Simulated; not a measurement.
Relaxation of C4H11Ge (intended: SMILES [CH2]C(C)[CH2][GeH3]; flat 2D drawing taken as the geometry). Method: PBE0/def2-TZVP, unrestricted.

Input:
```yaml
crystal:
  periodic: [false, false, false]
  atoms:
    - { symbol: C, position_ang: [0.7143, 1.9597, 0.0] }
    - { symbol: C, position_ang: [1.1001, 0.3753, 0.0] }
    - { symbol: C, position_ang: [1.4859, -1.209, 0.0] }
    - { symbol: C, position_ang: [-0.4843, -0.0104, 0.0] }
    - { symbol: Ge, position_ang: [-2.0686, -0.3962, 0.0] }
    - { symbol: H, position_ang: [1.4904, 2.7009, 0.0] }
    - { symbol: H, position_ang: [-0.2714, 2.3846, 0.0] }
    - { symbol: H, position_ang: [2.1692, 0.6356, 0.0] }
    - { symbol: H, position_ang: [1.7433, -2.2663, 0.0] }
    - { symbol: H, position_ang: [2.5435, -0.9515, 0.0] }
    - { symbol: H, position_ang: [0.4651, -1.5944, 0.0] }
    - { symbol: H, position_ang: [-0.3572, -1.0946, 0.0] }
    - { symbol: H, position_ang: [-0.8704, 1.0122, 0.0] }
    - { symbol: H, position_ang: [-3.5235, -0.7504, 0.0] }
    - { symbol: H, position_ang: [-2.4227, 1.058, 0.0] }
    - { symbol: H, position_ang: [-1.7138, -1.8535, 0.0] }
basis:
  gaussian: { orbitals: def2-TZVP }
hamiltonian:
  xc: pbe0
magnetization:
  spin_polarized: true
  initial_magnetization: 1
relax:
  f_tol: 0.004
  max_steps: 150
  escape_saddle: false
```

Output:

```
[...]
relax step 147: F+E_penalty+E_count = -60831.87174553 eV  Δ(F+E_penalty+E_count) = -5.692e-5 eV  max|allowed force component| = 2.174e-2 eV/Å  Δτ_max = 0.0165 Å  (70 SCF iters, accepted)
these checks for a lower state are left out or cut short: starts, cluster_reference, orbital_swaps, neighbouring_geometries, increment
integrals: 0.18 GiB planned
1605 factors; their error is unknown
mean field: 2.22 GiB planned
mean field -60831.87176077 eV, -2235.5300538848 hartree, gradient 7.5e-6 eV, S^2 0.754647; 1 other end points of the search recorded, 0 dependent functions left out
the calculation of the forces begins
reference -60831.87180151 eV, -2235.5300553818 hartree; 34, 33 occupied and 204, 205 virtual orbitals, 1605 factors
relax step 148: F+E_penalty+E_count = -60831.87176077 eV  Δ(F+E_penalty+E_count) = -1.524e-5 eV  max|allowed force component| = 3.031e-2 eV/Å  Δτ_max = 0.0228 Å  (71 SCF iters, accepted)
these checks for a lower state are left out or cut short: starts, cluster_reference, orbital_swaps, neighbouring_geometries, increment
integrals: 0.18 GiB planned
1605 factors; their error is unknown
mean field: 2.22 GiB planned
mean field -60831.87180567 eV, -2235.5300555346 hartree, gradient 7.5e-6 eV, S^2 0.754644; 1 other end points of the search recorded, 0 dependent functions left out
the calculation of the forces begins
reference -60831.87184638 eV, -2235.5300570309 hartree; 34, 33 occupied and 204, 205 virtual orbitals, 1605 factors
relax step 149: F+E_penalty+E_count = -60831.87180567 eV  Δ(F+E_penalty+E_count) = -4.489e-5 eV  max|allowed force component| = 2.331e-2 eV/Å  Δτ_max = 0.0125 Å  (72 SCF iters, accepted)
these checks for a lower state are left out or cut short: starts, cluster_reference, orbital_swaps, neighbouring_geometries, increment
integrals: 0.18 GiB planned
1605 factors; their error is unknown
mean field: 2.22 GiB planned
mean field evaluation 2208: about -60827.4302 eV, gradient 2.1e0 eV
mean field -60831.87142931 eV, -2235.5300417038 hartree, gradient 1.7e-5 eV, S^2 0.754640; 1 other end points of the search recorded, 0 dependent functions left out
the calculation of the forces begins
reference -60831.87146993 eV, -2235.5300431964 hartree; 34, 33 occupied and 204, 205 virtual orbitals, 1605 factors
relax step 150: F+E_penalty+E_count = -60831.87142931 eV  Δ(F+E_penalty+E_count) = +3.764e-4 eV  max|allowed force component| = 4.203e-2 eV/Å  Δτ_max = 0.0665 Å  (68 SCF iters, rejected (line search))
Unfinished report: …
this run last wrote the structure of step 149 to last_step.txt
Error: geometry relaxation did not converge after 150 steps: max|allowed force component| = 2.33e-2 eV/Å (threshold 4.0e-3). Raise `relax.max_steps` over both its present limit and 150, loosen `relax.f_tol`, or start from a geometry closer to equilibrium. Where this run's directory can be resumed (`checkpoint.write`), a resume goes on for up to `relax.max_steps` more
```

Convergence was not reached. Cause: geometry relaxation did not converge after 150 steps: max|allowed force component| = 2.33e-2 eV/Å (threshold 4.0e-3). Raise `relax.max_steps` over both its present limit and 150, loosen `relax.f_tol`, or start from a geometry closer to equilibrium.

The last structure is no longer the intended radical. From the flat start the C–CH3 bond broke, leaving a methyl radical loosely held beside allylgermane (CH2=CH–CH2–GeH3). The energies in the log above belong to this pair, and the largest remaining forces are on the hydrogens of the methyl radical.
